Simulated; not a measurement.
Consider the redistribution: `NC[SiH2]Cl` + `[CH2]1[NH][AlH]1` → `NC[SiH3]` + `[Cl][Al]1[CH2][NH]1`.

Program: an electronic-structure code. Geometries: PBE0-D4/def2-TZVP. ΔE: electronic, gas phase. CBS: MP2 limit from def2 TZ/QZ plus the TZ coupled-cluster correction, frozen cores. Functionals use def2-TZVPP. B3LYP here is the variant with VWN-RPA as its local correlation; programs differ in this. HSE06 is defined as in plane-wave codes. One conformer a species, not always the lowest.

`NC[SiH2]Cl`:

Z-matrix (Å, degrees):
```
C
Si 1 1.871
N 1 1.455 2 110.5
H 1 1.098 2 105.9 3 -118.1
H 1 1.102 2 109.0 3 127.8
Cl 2 2.066 1 108.2 3 -57.9
H 2 1.481 1 112.0 3 60.2
H 2 1.484 1 110.8 3 -175.6
H 3 1.012 1 111.3 2 180.0
H 3 1.012 1 110.8 2 60.6
```

`[CH2]1[NH][AlH]1`:

Cartesian coordinates in Å:
```
C 0.578 0.382 -0.487
N -0.875 0.111 -0.192
Al 0.054 -0.730 0.986
H 0.948 -0.023 -1.432
H 0.896 1.420 -0.360
H -1.601 0.508 -0.761
H 0.000 -1.667 2.246
```

`NC[SiH3]`:

Cartesian coordinates in Å:
```
N 0.472 -1.155 0.857
C 0.598 -0.259 -0.286
Si -0.921 0.848 -0.412
H 0.431 -0.633 1.723
H 1.265 -1.781 0.923
H 0.634 -0.858 -1.202
H 1.506 0.365 -0.291
H -1.114 1.570 0.877
H -2.141 0.049 -0.696
H -0.730 1.855 -1.492
```

`[Cl][Al]1[CH2][NH]1`:

Cartesian coordinates in Å:
```
Cl 0.067 -3.046 -1.029
Al 0.065 -1.083 -0.363
C 0.569 0.641 0.262
N -0.891 0.281 0.025
H 0.970 1.416 -0.395
H 0.837 0.839 1.303
H -1.617 0.953 0.197
```

```csv
level,ΔE (kJ/mol),difference from CCSD(T)/CBS
LDA (SPW92),-42.0,7.9
PBE-D4,-45.8,4.1
r2SCAN-D4,-51.3,-1.4
B97M-V,-43.1,6.8
PBE0-D4,-47.5,2.4
B3LYP-D4,-48.8,1.1
r2SCANh-D4,-51.3,-1.4
r2SCAN0-D4,-51.2,-1.3
HSE06-D4,-47.7,2.2
BHLYP-D4,-50.4,-0.5
CAM-B3LYP-D4,-49.0,0.9
ωB97X-V,-47.8,2.1
ωB97M-V,-46.6,3.3
PBE-QIDH,-50.6,-0.7
PBE,-48.1,1.8
revPBE,-50.6,-0.7
BLYP,-52.4,-2.5
r2SCAN,-51.8,-1.9
PBE0,-49.4,0.5
B3LYP,-52.5,-2.6
r2SCAN0,-51.8,-1.9
HSE06,-49.4,0.5
BHLYP,-53.2,-3.3
CAM-B3LYP,-50.9,-1.0
LC-ωPBE,-49.7,0.2
RPA@PBE/def2-TZVPP,-52.3,-2.4
HF/def2-SVP,-59.7,-9.8
MP2/def2-SVP,-59.0,-9.1
CCSD/def2-SVP,-59.7,-9.8
CCSD(T)/def2-SVP,-59.3,-9.4
MP2/def2-TZVPP,-51.9,-2.0
SCS-MP2/def2-TZVPP,-52.9,-3.0
CCSD/def2-TZVPP,-54.0,-4.1
CCSD(T)/def2-TZVPP,-53.5,-3.6
HF/def2-QZVPP,-55.4,-5.5
MP2/def2-QZVPP,-49.4,0.5
SCS-MP2/def2-QZVPP,-50.8,-0.9
HF/CBS(def2),-55.2,-5.3
MP2/CBS(def2),-48.3,1.6
CCSD/CBS(def2),-50.4,-0.5
CCSD(T)/CBS,-49.9,0
```

Largest T1 diagnostic among the species: 0.015.

Leaving LDA and LC-ωPBE aside and taking each functional with its dispersion term where it has one, the values, not all of them listed here, spread over 9.4 kJ/mol, from B2PLYP to B97M-V. LDA lies +6.1 kJ/mol from PBE without D4. At CCSD(T), def2-SVP lies −9.4 kJ/mol from the extrapolated value and def2-TZVPP −3.6 kJ/mol.

CCSD(T)/CBS has its own doubt, a few kJ/mol and more with outer-core shells, so smaller differences from it don't rank the levels.

Wall-clock times of runs on species here (7 to 10 atoms): CCSD(T)/def2-SVP single point (4 runs), 0.65 to 2.7 s each; PBE-D4/def2-TZVPP single point (4 runs), 0.95 to 2.2 s each; B3LYP-D4/def2-TZVPP single point (4 runs), 1.7 to 4.2 s each; wB97X-V/def2-TZVPP single point (4 runs), 2.9 to 6.5 s each; MP2/def2-QZVPP single point (4 runs), 5.5 to 19 s each; PBE0-D4/def2-TZVP vibrational analysis (4 runs), 33 s to 2 min each. They ran on 2 threads of various AMD EPYC, Arm Neoverse and Intel Xeon processors. The hosts were shared with other jobs. The program was a development build.
